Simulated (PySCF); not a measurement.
C₆ coefficients of unlike pairs at PBE

Calculated with PySCF 2.14 from the dipole response of each species, C₆(A,B) = (3/π) ∫ α_A(iu) α_B(iu) du, in atomic units, from isotropic polarisabilities. For ions this is the dispersion term alone; charge-induced terms of lower order in 1/R come first.

| species | configuration | basis | relativity | α (bohr³) | C₆ (like pair) |
| --- | --- | --- | --- | --- | --- |
| Se⁺ | [Ar] 3d10 4s2 4p3 (4S) | aug-cc-pVQZ-PP with ECP10MDF (7s6p5d3f2g) | core potential | 14.49 | 89.06 |
| Hf³⁺ | [Xe] 4f14 5d1 (2D) | x2c-TZVPPall with one added diffuse shell each of s, p, d, f type (12s8p8d4f1g) | spin-free X2C | 6.808 | 29.30 |
| Rn³⁺ | [Xe] 4f14 5d10 6s2 6p3 (4S) | aug-cc-pVQZ-PP with one added diffuse shell each of s, p, d, f, g type with ECP60MDF (8s8p6d4f3g) | core potential | 11.07 | 78.43 |
| N⁺ | [He] 2s2 2p2 (3P) | aug-cc-pVDZ (4s3p2d) | none | 3.877 | 8.443 |

Estimate C₆ for N⁺ with Se⁺.

The integral gives 27.09. The combination rule 2 C_A C_B / (C_A α_B/α_A + C_B α_A/α_B) gives 27.15 and the geometric mean 27.42.

No spin-orbit coupling is included, so Rn³⁺, close to jj coupling, stand for model states.

The other pairs:

```csv
pair,C₆
"Rn³⁺, Se⁺",81.63
"N⁺, Hf³⁺",15.58
"Rn³⁺, Hf³⁺",47.80
"Hf³⁺, Se⁺",49.13
"N⁺, Rn³⁺",25.66
```
